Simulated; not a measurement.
Radius at which the density falls to 0.001 e/bohr^3 (bohr) across the periodic table, neutral atoms in their NIST ground configurations, period by period with the f blocks last; some elements are not shown. All-electron calculation, scalar-relativistic Kohn-Sham, PBE, spin-polarised, spherical densities, finite nucleus; open shells are filled with parallel spins first (spin-orbit coupling, left out, can overturn this in heavy ions); Fermi nuclear charge, rms radius of each element as measured or else 0.836 A^(1/3) + 0.57 fm. Program: a radial shooting solver on a logarithmic mesh with Libxc functionals.

He 2.56
Li 4.16  Be 4.12  B 3.89  C 3.64  N 3.42  O 3.28  F 3.12  Ne 2.98
Mg 4.52  Al 4.54  Si 4.41  P 4.22  S 4.07  Cl 3.91  Ar 3.75
K 4.45  Ca 5.08  Sc 4.96  Ti 4.84  V 4.73  Cr 4.40  Mn 4.56  Fe 4.47  Co 4.39  Ni 4.31  Cu 4.09  Zn 4.19  Ga 4.41  Ge 4.43  As 4.35  Se 4.27  Br 4.16  Kr 4.03
Rb 4.56  Sr 5.26  Zr 5.07  Nb 4.75  Mo 4.63  Tc 4.76  Ru 4.47  Rh 4.39  Pd 4.08  Ag 4.25  Cd 4.38  In 4.63  Sn 4.71  Sb 4.66  Te 4.61  I 4.52  Xe 4.41
Cs 4.75  Ba 5.51  Lu 5.06  Hf 4.98  Ta 4.88  W 4.78  Re 4.69  Os 4.61  Ir 4.53  Pt 4.35  Au 4.27  Hg 4.31  Tl 4.59  Pb 4.74  Bi 4.74  Po 4.72  At 4.66  Rn 4.57
Fr 4.91  Ra 5.51  Lr 5.29  Rf 4.97  Db 4.88  Sg 4.79  Bh 4.69  Hs 4.62
La 5.48  Ce 5.43  Pr 5.39  Nd 5.36  Pm 5.32  Sm 5.29  Eu 5.26  Gd 5.23  Tb 5.19  Dy 5.16  Ho 5.13  Er 5.10  Tm 5.07  Yb 5.05
Ac 5.54  Th 5.45  Pa 5.41  U 5.36  Np 5.31  Pu 5.23  Am 5.19  Cm 5.20  Bk 5.12  Cf 5.08  Es 5.05  Fm 5.01  Md 4.98  No 4.95

Timing: 105 timed runs behind this took 0.05 to 2.7 s of wall time each (median 0.24 s), on one thread (processor not recorded).
